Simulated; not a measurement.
Reactions of CH₃BFNO (`OC=NBF`).

Computed with an electronic-structure code on PBE0-D4/def2-TZVP structures; ΔE is electronic, products minus reactants. CCSD(T)/CBS adds triple-zeta CCSD(T) − MP2 to the extrapolated MP2 energy (def2 sets, frozen cores). This one scheme is used for every species. Double bonds are as drawn, so ΔE can hold a change between cis and trans. DFT in def2-TZVPP. def2 core potentials past Kr. For Ga, In outer-core shells are correlated without core-valence functions, which leaves a few kJ/mol of doubt a bond. Scalar relativity is left out up to krypton. Each species was taken in one conformer, which may not be the lowest.

```csv
reaction,CCSD(T)/CBS(def2) (kJ/mol)
`O/C=N/BF` + `OBO` → `OBOBF` + `N=CO`,-36
`O/C=N/BF` + `CNC` → `CN(C)BF` + `N=CO`,-61
`O/C=N/BF` + H₂ → `BF` + `N=CO`,71
`O/C=N/BF` + `CC(N)O` → `NC(O)BF` + `C/N=C/O`,142
`O/C=N/BF` + `[SiH3]B[SiH3]` → `FBB[SiH3]` + `O/C=N/[SiH3]`,?
`O/C=N/BF` + NH₃ → `NBF` + `N=CO`,-44
`O/C=N/BF` + `[OH][InH2]` → `FB[O][InH2]` + `N=CO`,-87
`O/C=N/BF` + `C[N](C)[GaH2]` → `CN(C)BF` + `O/C=[N]/[GaH2]`,-38
`O/C=N/BF` + `O=[CH][GaH2]` → `O=CBF` + `O/C=[N]/[GaH2]`,?
`O/C=N/BF` + CH₃OH → `COBF` + `N=CO`,?
```

(1) Fill in the missing values. (Estimate.)

Largest T1 diagnostic: 0.017, for `[OH][InH2]`.

Results:

(1) The program gave: `O/C=N/BF` + `[SiH3]B[SiH3]` → `FBB[SiH3]` + `O/C=N/[SiH3]`: +43.2 kJ/mol; `O/C=N/BF` + `O=[CH][GaH2]` → `O=CBF` + `O/C=[N]/[GaH2]`: +36.2 kJ/mol; `O/C=N/BF` + CH₃OH → `COBF` + `N=CO`: -65.6 kJ/mol.

Wall times of runs on species here (2 to 12 atoms): PBE0-D4/def2-TZVPP single point (24 runs), 0.05 to 5 s each; PBE0-D4/def2-TZVP relaxation (24 runs), 0.15 s to 1.8 min each; CCSD(T)/def2-TZVPP single point (24 runs), 0.1 s to 3.2 min each; PBE0-D4/def2-TZVP vibrational analysis (22 runs), 0.15 s to 3.1 min each. They ran on 2 to 4 threads of various AMD EPYC, Arm Neoverse and Intel Xeon processors (where recorded). Some hosts were shared with other jobs. The program was a development build.
